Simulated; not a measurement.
All-electron atom: the protactinium ion Pa41+ in [Kr] 4d10 4f4.

All-electron calculation, scalar-relativistic Kohn-Sham, PBE, spin-polarised, spherical densities, finite nucleus; open shells are filled with parallel spins first (spin-orbit coupling, left out, can overturn this in heavy ions); Fermi nuclear charge, rms radius 5.6995 fm. Program: a radial shooting solver on a logarithmic mesh with Libxc functionals.

Energy parts (eV):
| part | energy |
|---|---|
| total | -712675.30 |
| kinetic | 837724.36 |
| electron-nucleus | -1714398.05 |
| Hartree | 174712.41 |
| exchange-correlation | -10714.02 |

Orbitals (lengths in bohr, moments of r in powers of bohr; <r^-3> diverges for s and p1/2; r(max) is where P^2 peaks):
| orbital | occ. | eigenvalue (eV) | <r^-3> | r(max) | <1/r> | <r> |
|---|---|---|---|---|---|---|
| 1s down | 1 | -114579.0 | - | 0.008290 | 120.2 | 0.01388 |
| 1s up | 1 | -114579.0 | - | 0.008290 | 120.2 | 0.01388 |
| 2s up | 1 | -22708.49 | - | 0.04913 | 28.33 | 0.05827 |
| 2s down | 1 | -22708.25 | - | 0.04913 | 28.34 | 0.05827 |
| 2p up | 3 | -19228.47 | 45350 | 0.04184 | 23.82 | 0.05412 |
| 2p down | 3 | -19228.25 | 45350 | 0.04184 | 23.82 | 0.05412 |
| 3s up | 1 | -6955.947 | - | 0.1387 | 10.50 | 0.1497 |
| 3s down | 1 | -6949.324 | - | 0.1387 | 10.51 | 0.1496 |
| 3p up | 3 | -5983.711 | 11070 | 0.1411 | 9.233 | 0.1534 |
| 3p down | 3 | -5976.728 | 11100 | 0.1410 | 9.241 | 0.1533 |
| 3d up | 5 | -5130.704 | 1242 | 0.1153 | 8.572 | 0.1393 |
| 3d down | 5 | -5125.339 | 1245 | 0.1152 | 8.580 | 0.1392 |
| 4s up | 1 | -2866.612 | - | 0.3020 | 4.822 | 0.3116 |
| 4s down | 1 | -2857.485 | - | 0.3022 | 4.813 | 0.3119 |
| 4p up | 3 | -2527.426 | 3331 | 0.3190 | 4.322 | 0.3294 |
| 4p down | 3 | -2519.005 | 3315 | 0.3192 | 4.314 | 0.3298 |
| 4d up | 5 | -2194.345 | 359.0 | 0.3168 | 3.989 | 0.3322 |
| 4d down | 5 | -2185.907 | 356.9 | 0.3171 | 3.980 | 0.3328 |
| 4f up | 4 | -1868.335 | 87.00 | 0.2651 | 3.723 | 0.3107 |
| 4f down | 0 | -1858.206 | 86.72 | 0.2656 | 3.716 | 0.3114 |

The highest occupied level is 4f up at -1868.3 eV. The density falls to 0.001 e/bohr^3 at r = 0.97 bohr.

The run behind this took 0.21 s of wall time on one thread (processor not recorded).
